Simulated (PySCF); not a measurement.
**At2: energy against distance**

Set-up: PySCF, scalar-relativistic core potentials, basis sets At cc-pVDZ-PP with ECP60. Energies in eV from At + At in their ground configurations at the same level. State: ¹Σg⁺ (singlet), closed shell.

All columns are PBE0.

| R (Å) | E (eV) | HOMO (eV) | LUMO (eV) | Mayer bond order | ⟨S²⟩ |
| --- | --- | --- | --- | --- | --- |
| 2.481 | -0.433 | -6.48 | -2.20 | 1.09 | 0.00 |
| 2.596 | -1.163 | -6.64 | -2.76 | 1.07 | 0.00 |
| 2.712 | -1.541 | -6.78 | -3.27 | 1.06 | 0.00 |
| 2.798 | -1.665 | -6.88 | -3.62 | 1.05 | 0.00 |
| 2.885 | -1.692 | -6.97 | -3.94 | 1.04 | 0.00 |
| 2.971 | -1.651 | -7.05 | -4.23 | 1.04 | 0.00 |
| 3.087 | -1.522 | -7.15 | -4.58 | 1.03 | 0.00 |
| 3.231 | -1.291 | -7.25 | -4.95 | 1.02 | 0.00 |
| 3.404 | -0.968 | -7.35 | -5.33 | 1.02 | 0.00 |
| 3.635 | -0.531 | -7.45 | -5.72 | 1.01 | 0.00 |

Spin–orbit coupling is left out, which matters for elements this heavy, above all for dissociation energies.
